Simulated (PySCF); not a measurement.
Stepwise substitution at one centre (Sn OCH3-SH). All species are isolated molecules in the gas phase. One relaxed conformer stands for each flexible species; it need not be the lowest. Strings in code marks are SMILES. In the def2 sets, heavy atoms carry core potentials. All members: neutral, multiplicity 1. Level: PBE0-D3(BJ)/def2-TZVP // PBE0-D3(BJ)/def2-SVP (PySCF). Delta-SCF ions had no search for a lower state.  The removal energy is E(N − 1 electrons) − E(N electrons) at the parent's geometry; ε(HOMO) is measured against the vacuum level.

```json
[
 {"species": "`[SH][Sn]([SH])([SH])[SH]`", "−ε(HOMO) (eV)": "7.71", "vertical ionisation energy (Delta-SCF) (eV)": "9.35"},
 {"species": "`C[O][Sn]([SH])([SH])[SH]`", "−ε(HOMO) (eV)": "7.71", "vertical ionisation energy (Delta-SCF) (eV)": "withheld"},
 {"species": "`C[O][Sn]([SH])([SH])[O]C`", "−ε(HOMO) (eV)": "7.80", "vertical ionisation energy (Delta-SCF) (eV)": "9.46"},
 {"species": "`C[O][Sn]([SH])([O]C)[O]C`", "−ε(HOMO) (eV)": "7.86", "vertical ionisation energy (Delta-SCF) (eV)": "9.50"},
 {"species": "`C[O][Sn]([O]C)([O]C)[O]C`", "−ε(HOMO) (eV)": "7.95", "vertical ionisation energy (Delta-SCF) (eV)": "9.55"}
]
```

Q: Fit vertical ionisation energy (Delta-SCF) = a + b·x to the 4 complete rows by least squares, with x = −ε(HOMO) in eV. Give a, b and the rms residual, and predict the withheld value.

A: Means of the 4 rows: x̄ = 7.83, ȳ = 9.465 eV. Σ(x − x̄)² = 0.0306 and Σ(x − x̄)(y − ȳ) = 0.0252, so b = 0.824 and a = ȳ − b·x̄ = 3.013 eV. The rms residual is 0.015 eV. At x = 7.71 the line gives 9.37 eV. The run for `C[O][Sn]([SH])([SH])[SH]` gave 9.40 eV, so the line is off by 0.03 eV, within twice the rms residual.

Codes: PySCF.
